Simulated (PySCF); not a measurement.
## Electric field gradients and quadrupole coupling constants

C4H11ClOSi2.
Z-matrix (Å and degrees, GFN2-xTB geometry), rows numbered from 1:
```
C 
O   1  1.3940
Si  2  1.6258  1  127.95
C   3  1.8791  2  103.89  1   177.51
C   4  1.3344  3  128.22  2    65.19
C   5  1.4979  4  122.41  3    -1.64
Si  5  1.8915  4  121.75  3   178.66
Cl  7  2.0249  5  108.56  4  -124.28
H   1  1.0928  2  110.97  3   -58.60
H   1  1.0931  2  110.87  3    61.92
H   1  1.0909  2  108.07  3  -178.35
H   3  1.4707  2  110.90  1   -60.26
H   3  1.4691  2  110.81  1    59.24
H   4  1.0831  3  114.47  2  -117.25
H   6  1.0865  5  111.31  4    -0.35
H   6  1.0897  5  110.04  4  -120.97
H   6  1.0902  5  110.06  4   120.71
H   7  1.4639  5  111.19  4   118.46
H   7  1.4602  5  111.15  4    -6.08
```

Field gradients from the PBE0/pcSseg-1 density (PySCF, non-relativistic), principal values in atomic units, ordered |Vxx| ≤ |Vyy| ≤ |Vzz|:

| atom | Vxx | Vyy | Vzz |
| --- | --- | --- | --- |
| O2 | -0.5490 | -1.1955 | 1.7445 |
| Cl8 | -0.9920 | -1.1074 | 2.0994 |

Find the asymmetry η = (Vxx − Vyy)/Vzz and the couplings χ = eQV/h (234.96 MHz × Q in barn × V in au), with Q(17O) = −0.0256 b, Q(35Cl) = −0.0817 b.

| atom | environment | nucleus | η | χzz (MHz) | χxx (MHz) | χyy (MHz) |
| --- | --- | --- | --- | --- | --- | --- |
| O2 | silyl ether oxygen | 17O | 0.37 | -10.49 | 3.30 | 7.19 |
| Cl8 | silicon-bound chlorine | 35Cl | 0.05 | -40.30 | 19.04 | 21.26 |

What is Vzz at O2 in SI units (1 au = 9.71736 × 10²¹ V/m²)?

1.7445 au = 16.951 × 10²¹ V/m².

Were the hydrogens deuterons (Q(2H) = 0.00286 b), χzz would run from 104 kHz (H13 and H12) to 218 kHz (H14).

Isolated species at its GFN2-xTB geometry (one conformer only). GFN2-xTB bond lengths can be off by several hundredths of an ångström, more for odd bonds, and the gradients follow them. The basis is small and wasn't made for field gradients, so the couplings can be 20 % off.

Cost: the PBE0/pcSseg-1 NMR shielding run behind this (19 atoms in its input) took 56 s of wall time on one thread of Arm Neoverse V1, with a peak memory of 0.95 GiB. The host was shared with other jobs, which can slow a run.
